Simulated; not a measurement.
C3H10SSi, SMILES `CCS[SiH2]C` at its PBE0-D4/def2-TZVP geometry, where that method's forces vanish. Total charge 0; spin multiplicity 1.

```xyz
15

C    -1.5813   -0.7971    1.6943
C    -1.5579    0.5038    0.9198
S    -0.9819    0.3313   -0.8041
Si    1.1200    0.1427   -0.5097
C     1.9292    0.2188   -2.1881
H    -2.2036   -1.5387    1.1905
H    -1.9842   -0.6334    2.6982
H    -0.5790   -1.2173    1.7981
H    -2.5631    0.9208    0.8314
H    -0.9412    1.2556    1.4174
H     1.4711   -1.1346    0.1729
H     1.5777    1.2514    0.3762
H     1.5714   -0.5926   -2.8256
H     3.0131    0.1219   -2.0896
H     1.7099    1.1675   -2.6817
```

(1) What forces (eV/Å) does PBE-D4/def2-TZVPP give on these atoms? (Estimate.)

## Answers

(1) The calculation gave: 
```
C1  -0.005 -0.008  0.018
C2  -0.009 -0.015  0.070
S3  -0.122  0.010 -0.336
Si4  0.020 -0.012  0.044
C5  -0.010  0.000  0.016
H6  -0.121 -0.154 -0.090
H7  -0.080  0.021  0.204
H8   0.193 -0.088  0.025
H9  -0.206  0.096 -0.021
H10  0.122  0.163  0.103
H11  0.054 -0.138  0.076
H12  0.057  0.119  0.100
H13 -0.060 -0.148 -0.124
H14  0.205 -0.019  0.012
H15 -0.037  0.174 -0.097
```

Wall times of runs on this molecule (15 atoms): PBE-D4/def2-TZVPP single point, 2.9 s; PBE0-D4/def2-TZVPP single point, 3.5 s; PBE0-D4/def2-TZVP relaxation, 19 s. They ran on one NVIDIA H100 GPU, with 2 threads of AMD EPYC 7R13. The hosts and some GPUs were shared, so the times are rough. The program was a development build.
